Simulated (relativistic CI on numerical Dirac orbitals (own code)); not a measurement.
Radial Dirac CI calculation of Md X.

Command:

```sh
python run_levels.py task.json out
```

Input:

```
atom Md  Z=101  charge=9  electrons=92
nucleus A=258  rms_radius_fm=5.8921
hamiltonian dirac-coulomb  breit=on  qed=on  c_scale=1
orbitals kli  potential=per-configuration
slater_scale 1
correlation none
mixing on
grid step=0.0125 r_max=25.9
scf mixing=0.4 start=green max_iterations=150 tolerance=1e-06 node_fill=0.05
configurations
  [Rn] 5f6
end
```

Output:

```
SCF 1: [Rn] 5f6
 iter      energy (Ha)   residual   last orbital (Ha)
    1    -35588.077058   5.39e+00    -10.24451
    2    -35746.927010   2.01e+00     -7.23336
    3    -35771.026985   3.46e-01     -5.80414
    4    -35771.604468   2.54e-01     -5.87529
    5    -35771.784415   1.36e-01     -5.83075
    6    -35771.832127   3.52e-02     -5.75644
    7    -35771.829483   4.58e-03     -5.71530
    8    -35771.830642   3.82e-03     -5.71291
    9    -35771.831051   2.54e-03     -5.70740
   10    -35771.831035   1.68e-03     -5.70466
   11    -35771.831017   7.44e-04     -5.70166
   12    -35771.831007   2.61e-06     -5.69921
   13    -35771.831007   2.34e-07     -5.69922
orbital energies (Ha): 5p3/2 -15.9234  5d3/2 -11.5478  5d5/2 -10.9644  6s -7.6206  6p1/2 -6.5836  6p3/2 -5.6992  5f5/2 -5.9614  5f7/2 -5.8524
configuration averages (Ha): Dirac-Coulomb, Breit, QED
  5f6                         -35771.831007   53.225836   38.151578
levels: no., configuration, term, J, E (cm-1), weight
   1 5f6                    5D   0                0.0  0.44
   2 5f6                    7F   1             9731.7  0.53
   3 5f6                    7F   2            17555.9  0.70
   4 5f6                    7F   3            23441.6  0.76
   5 5f6                    7F   4            28008.6  0.74
   6 5f6                    7F   0            30421.9  0.57
   7 5f6                    7F   6            31112.6  0.36
   8 5f6                    7F   5            31204.8  0.65
   9 5f6                    5L   6            41329.3  0.31
  10 5f6                    7F   1            41458.0  0.36
  11 5f6                    3F   2            46930.5  0.33
  12 5f6                    5H   3            49241.3  0.26
  13 5f6                    5D   2            50882.9  0.57
  14 5f6                    5L   7            51322.0  0.51
lowest total energy -35680.992693 Ha
end: converged
```

Against the reference input this run has: SCF tolerance 1e-06. The reference run ends at -35680.992694 Ha with Breit and QED terms. The change (SCF tolerance 1e-06) leaves the energy and the levels as they were.
